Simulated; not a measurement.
The nitrogen ion N+, configuration [He] 2s2 2p1 3s1 (not the ground configuration).

Method: scalar-relativistic Kohn-Sham, exchange-only PBE, spin-polarised, spherical densities, finite nucleus; open shells are filled with parallel spins first; Fermi nuclear charge, rms radius 2.5582 fm; computed with a radial shooting solver on a logarithmic mesh with Libxc functionals.

Energy parts (eV):
part                 energy
total             -1447.584
kinetic            1449.221
electron-nucleus  -3284.623
Hartree             544.558
exchange           -156.740

Orbitals (lengths in bohr, moments of r in powers of bohr; r(90%) holds 90 % of the orbital's charge):
\begin{tabular}{lrrr}
orbital & occ. & eigenvalue (eV) & r(90%) \\ \hline
1s up & 1 & -414.6779 & 0.412 \\
1s down & 1 & -413.7009 & 0.411 \\
2s up & 1 & -41.2586 & 1.84 \\
2s down & 1 & -38.3030 & 1.87 \\
2p up & 1 & -29.7434 & 1.91 \\
3s up & 1 & -8.6136 & 5.55 \\
\end{tabular}

The highest occupied level is 3s up at -8.614 eV. Spin moment in Bohr magnetons: 2. Summed over all electrons, <r^2> = 21.25 bohr^2, which gives a Langevin (diamagnetic) susceptibility term of -16.8 x 10^-6 cm^3/mol.

Empty levels of this run are not shown, since the potential may be unsettled where no density lies.

Run time: the run behind this took 0.13 s of wall time on one thread (processor not recorded).
